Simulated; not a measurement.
At4+, 81 electrons, occupied as [Hg] 6p1 (the NIST ground configuration). All-electron calculation, scalar-relativistic Kohn-Sham, SCAN, spin-polarised, spherical densities, finite nucleus; open shells are filled with parallel spins first (spin-orbit coupling, left out, can overturn this in heavy ions); meta-GGA in the generalised Kohn-Sham scheme; Fermi nuclear charge, rms radius 5.5391 fm. Program: a radial shooting solver on a logarithmic mesh with Libxc functionals.

Normalised radial functions P(r) = r R(r), r in bohr:

r,5p up,5d down
0.0007923,0.0024,0.0000
0.001065,0.0039,0.0000
0.001432,0.0063,0.0000
0.001925,0.0102,0.0001
0.002609,0.0167,0.0002
0.003508,0.0267,0.0004
0.004717,0.0425,0.0009
0.006342,0.0665,0.0020
0.008526,0.1020,0.0044
0.01146,0.1517,0.0094
0.01541,0.2151,0.0195
0.02072,0.2846,0.0394
0.02786,0.3381,0.0760
0.03776,0.3333,0.1395
0.05076,0.2177,0.2295
0.06825,-0.0306,0.3318
0.09176,-0.3356,0.3937
0.1234,-0.4843,0.3259
0.1659,-0.2452,0.0613
0.223,0.3232,-0.3291
0.2998,0.7025,-0.5709
0.4031,0.3630,-0.3755
0.5463,-0.5633,0.2577
0.7345,-1.2098,0.8778
0.9875,-1.1307,1.0899
1.328,-0.6156,0.8490
1.785,-0.2044,0.4514
2.4,-0.0371,0.1588
3.226,-0.0033,0.0334
4.338,-0.0001,0.0034
5.832,0.0000,0.0001

5p up: eigenvalue -161.50 eV, 3 radial nodes at r = 0.0662, 0.190, 0.459 bohr, <r> = 0.893 bohr, 90 % of the charge inside 1.28 bohr. 5d down: eigenvalue -82.087 eV, 2 radial nodes at r = 0.174, 0.490 bohr, <r> = 1.10 bohr, 90 % of the charge inside 1.63 bohr.

Empty levels of this run are not shown, since the potential may be unsettled where no density lies.

The run behind this took 0.46 s on one thread (processor not recorded).
